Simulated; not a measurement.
All-electron atom: neutral darmstadtium in [Rn] 5f14 6d8 7s1 6f1 (a chosen configuration; the ground configuration is not known).

Calculated with a radial shooting solver on a logarithmic mesh with Libxc functionals: Dirac Kohn-Sham, LDA (Slater exchange, Perdew-Wang correlation), spin-unpolarised, spherical densities, point nucleus; open shells fill j = l - 1/2 first.

Energy parts (eV):
part                       energy
total                 -1229194.57
kinetic                1755441.12
electron-nucleus      -3406658.00
Hartree                 439910.54
exchange-correlation    -17888.23

Orbitals (lengths in bohr, moments of r in powers of bohr; <r^-3> diverges for s and p1/2; r(max) is where P^2 peaks):
orbital  occ.  eigenvalue (eV)     <r^-3>    r(max)
1s1/2       2        -183361.9          -  0.005471
2s1/2       2        -36933.71          -   0.03566
2p1/2       2        -35756.43          -   0.02364
2p3/2       4        -25934.08      69020   0.03535
3s1/2       2        -9835.848          -    0.1026
3p1/2       2        -9313.878          -   0.09377
3p3/2       4        -6947.831      18580    0.1165
3d3/2       4        -6207.052       3365   0.08817
3d5/2       6        -5795.553       2275   0.09377
4s1/2       2        -2777.587          -    0.2274
4p1/2       2        -2533.702          -    0.2223
4p3/2       4        -1864.546       5394    0.2643
4d3/2       4        -1506.760      952.7    0.2502
4d5/2       6        -1397.244      621.2    0.2611
4f5/2       6        -926.6760      168.0    0.2138
4f7/2       8        -894.7040      152.7    0.2184
5s1/2       2        -708.1841          -    0.4542
5p1/2       2        -602.3881          -    0.4601
5p3/2       4        -412.9820       1517    0.5398
5d3/2       4        -265.2624      239.9    0.5598
5d5/2       6        -238.3652      152.8    0.5827
6s1/2       2        -126.9826          -    0.9104
6p1/2       2         -90.6621          -    0.9628
5f5/2       6         -66.1331      29.26    0.6353
5f7/2       8         -60.7687      26.03    0.6484
6p3/2       4         -53.6319      274.6     1.164
6d3/2       4         -15.1286      24.74     1.433
7s1/2       1         -15.0153          -     2.158
6d5/2       4         -12.5002      14.34     1.526
7p1/2       0          -8.1263          -     2.568
7p3/2       0          -5.0072      22.10     3.298
7d3/2       0          -1.0804     0.3766     8.789
7d5/2       0          -1.0403     0.2224     9.551
6f5/2       1          -0.4387  0.0005067     16.25
6f7/2       0          -0.4387  0.0005030     16.25
7f5/2       0          -0.0137  0.0003916     29.78
7f7/2       0          -0.0136  0.0003861     29.78

The highest occupied level is 6f5/2 at -0.439 eV. The configuration is held as typed, so some empty levels lie below it. The density falls to 0.001 e/bohr^3 at r = 4.13 bohr. Summed over all electrons, <r^2> = 400.0 bohr^2, which gives a Langevin (diamagnetic) susceptibility term of -317 x 10^-6 cm^3/mol.

Cost: the calculation behind this took 0.27 s of wall time on one thread of AMD EPYC 7R43. The host was shared with other jobs, which can slow a run.
